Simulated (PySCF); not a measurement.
# Assignment exercise: C$_{5}$H$_{10}$O$_{3}$Si

Atom-mapped SMILES (the numbers label the heavy atoms): `[CH3:1][O:2][CH:3]([O:4][CH3:5])[SiH2:6][CH:7]=[C:8]=[O:9]`. Each H is labelled by its parent atom.

Theoretical values (PySCF 2.14.0 with density-fitted response routines): geometry: GFN2-xTB, shieldings: GIAO PBE0/pcSseg-1. No relativistic terms, gas phase, one averaged value for each set of equivalent atoms, one computed conformer.

Referencing at the same level of theory: ¹³C (186.93 ppm) and ¹H (31.72 ppm) against TMS.

Task: Assign these signals to the numbered atoms. ¹³C{¹H} NMR (computed): δ 182.1, 104.5, 55.1, -8.4.

Result: 
| δ (ppm) | atoms | environment | reason |
| --- | --- | --- | --- |
| 182.1 | C8 | central carbon of a ketene | – |
| 104.5 | C3 | sp3 carbon bearing two oxygens | 2 electronegative neighbours deshield it |
| 55.1 | C1/C5 | methyl carbon bonded to O | deshielded by the electronegative neighbour |
| -8.4 | C7 | terminal carbon of a ketene | – |

Task: Assign these signals to the numbered atoms. ¹H NMR (500 MHz, computed): δ 5.05 (t, 1H), 4.55 (m, 2H), 3.58 (s, 6H), 1.42 (t, 1H).

Result: 
```tsv
δ (ppm)	atoms	environment	reason
5.05	H(C3)	hydrogen on an sp3 carbon bearing two oxygens	its carbon carries O, an electronegative neighbour
4.55	H(Si6)	hydrogen on a silicon bonded to 2 C	–
3.58	H(C1)/H(C5)	hydrogen on a methyl carbon bonded to O	its carbon carries O, an electronegative neighbour
1.42	H(C7)	hydrogen on a terminal carbon of a ketene	–
```

Shifts are as computed. Against solution values, carbons near 30 ppm lie about +3 ppm off and those near 130 ppm about +5 ppm. Of 1309 compounds with measured shifts, 239 miss one by over three times the rms of a fit or turn the order of signals round; such compounds aren't used in these exercises. Multiplicities follow the n + 1 count of equivalent neighbours, as no J values were calculated; m marks all less simple cases, F and P coupling included.

Timing: the PBE0/pcSseg-1 NMR shielding run behind this (19 atoms in its input) took 85 s of wall time on one thread of Arm Neoverse N1, with a peak memory of 0.95 GiB. The host was shared with other jobs, which can slow a run.
